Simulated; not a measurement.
Kinetic energies: the exact non-interacting value of the Kohn-Sham orbitals and orbital-free approximations, as 100 (|E| - |E exact|)/|E exact|, negative where the magnitude is too small. Species: Ag [Kr] 4d10 5s1; Am+ [Rn] 5f7 7s1; Eu60+ [He] 2s1; In+ [Kr] 4d10 5s2. Calculated with a radial shooting solver on a logarithmic mesh with Libxc functionals: non-relativistic Kohn-Sham, PBE, spin-polarised, spherical densities, point nucleus. Every spin shell is full or empty, so the densities are truly spherical. Functionals are evaluated on that one density, not self-consistently.

exact (hartree): Ag 5197.38; Am+ 27694.8; Eu60+ 4400.41; In+ 5739.59
Thomas-Fermi: Ag -5.39; Am+ -4.35; Eu60+ -9.97; In+ -5.32
von Weizsacker: Ag -57.59; Am+ -66.59; Eu60+ -7.71; In+ -58.17
TF + vW: Ag +37.02; Am+ +29.06; Eu60+ +82.33; In+ +36.52
TF + vW/9: Ag -0.67; Am+ -0.64; Eu60+ +0.29; In+ -0.67
TF + vW/5: Ag +3.10; Am+ +2.33; Eu60+ +8.49; In+ +3.05
LC94: Ag +0.08; Am+ +0.04; Eu60+ +0.09; In+ +0.08
revAPBEK: Ag +0.32; Am+ +0.19; Eu60+ +0.85; In+ +0.31
Perdew 92: Ag -0.66; Am+ -0.63; Eu60+ +0.31; In+ -0.66
Thakkar: Ag -0.54; Am+ -0.81; Eu60+ +0.26; In+ -0.55
Pearson: Ag -0.93; Am+ -0.77; Eu60+ -4.13; In+ -0.91
LKT: Ag +19.65; Am+ +14.93; Eu60+ +54.29; In+ +19.34
PG1: Ag +15.45; Am+ +11.62; Eu60+ +47.14; In+ +15.20
DePristo-Kress: Ag -0.08; Am+ -0.19; Eu60+ -0.20; In+ -0.08
Ernzerhof: Ag -0.39; Am+ -0.45; Eu60+ +3.11; In+ -0.39

Time and hardware: 4 timed runs behind this took 0.12 to 0.48 s of wall time each, on one thread (processor not recorded).
